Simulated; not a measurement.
The numbers below are computed, except where a source is named.
Q: Ionisation of Pu, [Rn] 5f6 7s2, to Pu+, [Rn] 5f6 7s1, under several functionals. Dirac Kohn-Sham, spin-unpolarised, spherical densities, finite nucleus; open shells are shared between the two j in proportion to 2j + 1; a radial shooting solver on a logarithmic mesh with Libxc functionals. The NIST Atomic Spectra Database gives 6.026 eV (measured). Rank these functionals by the error of their Delta-SCF ionisation energy: exchange-only B88; Wu-Cohen GGA; XLYP; OLYP; AM05; BLYP; BP86; revPBE.

A: From best to worst: OLYP 5.938 eV (-0.087); revPBE 6.244 eV (+0.219); exchange-only B88 5.758 eV (-0.267); AM05 6.301 eV (+0.276); BLYP 6.301 eV (+0.276); XLYP 6.320 eV (+0.294); Wu-Cohen GGA 6.353 eV (+0.327); BP86 6.526 eV (+0.500). Spin polarisation and multiplet splitting are left out, so open shells lie too high by an amount that depends on their filling. Sharing an open shell by 2j + 1 raises it above the true ground level by a part of the spin-orbit splitting, which enters the differences from NIST.

Beside tabulated values, note that spin-unpolarised runs miss the spin-polarisation part of the exchange energy of open shells.

Time and hardware: 16 timed runs behind this needed 0.16 to 0.41 s of wall time each (median 0.2 s), on one thread (processor not recorded).
